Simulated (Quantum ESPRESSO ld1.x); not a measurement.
Values are calculated unless marked as measured or tabulated.
Problem. All-electron atom: the astatine ion At+ in [Hg] 6p3 6d1 (not the ground configuration). Level of theory: Dirac Kohn-Sham, revPBE, spin-unpolarised, spherical densities, point nucleus; open shells fill j = l - 1/2 first (ld1.x of Quantum ESPRESSO 7.5). Some entries of the table are withheld. Estimate them.

orbital  occ.  eigenvalue (hartree)  <r> (bohr)  <r^2> (bohr^2)
1s1/2       2              -3519.56     0.01528       0.0003248
2s1/2       2              -637.778     0.06355        0.004850
2p1/2       2              -613.182     0.05196             (1)
2p3/2       4              -517.610     0.06126             (2)
3s1/2       2              -155.902      0.1652         0.03139
3p1/2       2              -144.798      0.1559         0.02843
3p3/2       4              -123.252      0.1728         0.03470
3d3/2       4              -105.250      0.1498             (3)
3d5/2       6              -100.721      0.1549             (4)
4s1/2       2              -37.0403      0.3630          0.1489
4p1/2       2              -32.1738         (5)          0.1503
4p3/2       4              -26.7937         (6)          0.1802
4d3/2       4              -18.9274      0.4000          0.1847
4d5/2       6              -17.9244      0.4110          0.1947
4f5/2       6              -7.67524      0.4149          0.2044
4f7/2       8              -7.43661      0.4208          0.2102
5s1/2       2              -7.25071      0.7894          0.6975
5p1/2       2              -5.51504         (7)          0.7844
5p3/2       4              -4.42042         (8)          0.9533
5d3/2       4              -1.95659       1.100           1.386
5d5/2       6              -1.81234       1.136           1.480
6s1/2       2              -1.09887       1.906           4.074
6p1/2       2              -0.69304       2.229           5.616
6p3/2       1              -0.56259       2.506           7.103
7s1/2       0              -0.23376         (9)           27.18
6d3/2       1              -0.17739       4.333           21.84
6d5/2       0              -0.17082       4.488           23.40
5f5/2       0              -0.05675       9.151           97.05
5f7/2       0              -0.05666       9.179           97.55

Solution. 
(1) 2p1/2 <r^2> (bohr^2): 0.003395
(2) 2p3/2 <r^2> (bohr^2): 0.004571
(3) 3d3/2 <r^2> (bohr^2): 0.02633
(4) 3d5/2 <r^2> (bohr^2): 0.02801
(5) 4p1/2 <r> (bohr): 0.3632
(6) 4p3/2 <r> (bohr): 0.3983
(7) 5p1/2 <r> (bohr): 0.8350
(8) 5p3/2 <r> (bohr): 0.9204
(9) 7s1/2 <r> (bohr): 4.925

The calculation behind this took 1.9 s (wall time) on one thread (processor not recorded).
